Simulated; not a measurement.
The numbers below are computed, except where a source is named.
All-electron atom: Tc III in [Kr] 4d4 5p1 (not the ground configuration). Level of theory: Dirac Kohn-Sham, BLYP, spin-unpolarised, spherical densities, point nucleus; open shells are shared between the two j in proportion to 2j + 1 (a radial shooting solver on a logarithmic mesh with Libxc functionals).

Normalised radial functions P(r) = r R(r) (large component), r in bohr:

```
   r/bohr * 4p1/2, o 4d5/2 (the largest magnitude, 0.984, reaches the edge; | marks zero, & curves that meet)
  0.00117                             &
 0.001802                             &
 0.002776                             &
  0.00431                             &
 0.006639                             o*
  0.01023                             o*
  0.01575                             o *
  0.02426                             o   *
  0.03768                             |o     *
  0.05803                             |o       *
  0.08939                             |   o    *
   0.1377                             |  *   o
   0.2121                   *         |          o
   0.3267              *              |         o
   0.5073                             o*
   0.7814              o              |                        *
    1.204      o                      |                          *
    1.854           o                 |           *
    2.856                     o       | *
    4.434                           o *
     6.83                             &
    10.52                             &
```

4p1/2: eigenvalue -68.564 eV, 2 radial nodes at r = 0.152, 0.496 bohr, <r> = 1.14 bohr, 90 % of the charge inside 1.68 bohr. 4d5/2: eigenvalue -26.434 eV, 1 radial node at r = 0.504 bohr, <r> = 1.56 bohr, 90 % of the charge inside 2.43 bohr.

Timing: the run behind this needed 0.14 s of wall time on one thread (processor not recorded).
